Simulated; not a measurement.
```yaml
crystal:
  periodic: [false, false, false]
  atoms:
    - {symbol: C, position_ang: [-4.344038, 0.676007, 0.903786]}
    - {symbol: O, position_ang: [-3.668878, 0.372949, -0.302626]}
    - {symbol: C, position_ang: [-2.382408, -0.059057, -0.235880]}
    - {symbol: C, position_ang: [-1.657051, -0.226716, 0.962558]}
    - {symbol: C, position_ang: [-0.332162, -0.681843, 0.913745]}
    - {symbol: C, position_ang: [0.279385, -0.978150, -0.312980]}
    - {symbol: C, position_ang: [1.713753, -1.435199, -0.359474]}
    - {symbol: F, position_ang: [1.915733, -2.295550, -1.406106]}
    - {symbol: F, position_ang: [2.059471, -2.088967, 0.792616]}
    - {symbol: C, position_ang: [2.734841, -0.273823, -0.542309]}
    - {symbol: F, position_ang: [4.003738, -0.780585, -0.630415]}
    - {symbol: F, position_ang: [2.494506, 0.335060, -1.752630]}
    - {symbol: O, position_ang: [2.608796, 0.593600, 0.489488]}
    - {symbol: C, position_ang: [3.489434, 1.723633, 0.465519]}
    - {symbol: C, position_ang: [-0.446105, -0.803829, -1.508498]}
    - {symbol: C, position_ang: [-1.763435, -0.349853, -1.472323]}
    - {symbol: H, position_ang: [-3.844871, 1.498245, 1.464200]}
    - {symbol: H, position_ang: [-4.422748, -0.212259, 1.570135]}
    - {symbol: H, position_ang: [-5.361628, 1.002176, 0.619485]}
    - {symbol: H, position_ang: [-2.114589, -0.009262, 1.936570]}
    - {symbol: H, position_ang: [0.235427, -0.813787, 1.845426]}
    - {symbol: H, position_ang: [4.549857, 1.400706, 0.504777]}
    - {symbol: H, position_ang: [3.322290, 2.335375, -0.444457]}
    - {symbol: H, position_ang: [3.248803, 2.320080, 1.363269]}
    - {symbol: H, position_ang: [0.030964, -1.034887, -2.471190]}
    - {symbol: H, position_ang: [-2.349086, -0.214055, -2.392703]}
basis:
  gaussian: {orbitals: def2-TZVP}
magnetization: {spin_polarized: true, initial_magnetization: 2}
hamiltonian: {xc: pbe0, dispersion: d4}
scf: {omitted_lower_state_checks: [starts]}
output: {orbitals: {seedname: orbitals}}
```

```sh
$ dft run in.yaml --threads 4 --pin off --events-out ev --progress --plain --max-ram 6963MiB
```

Q: Does this run fit into the memory that it is given?

A: No. It has 556 basis functions, and the program plans for 10 GiB where 7 GiB are given.

The PBE0-D4/def2-TZVP single point behind this (26 atoms in its input) lasted 15 s of wall time on 4 threads of Arm Neoverse V2. The host was shared, and the program was a development build.
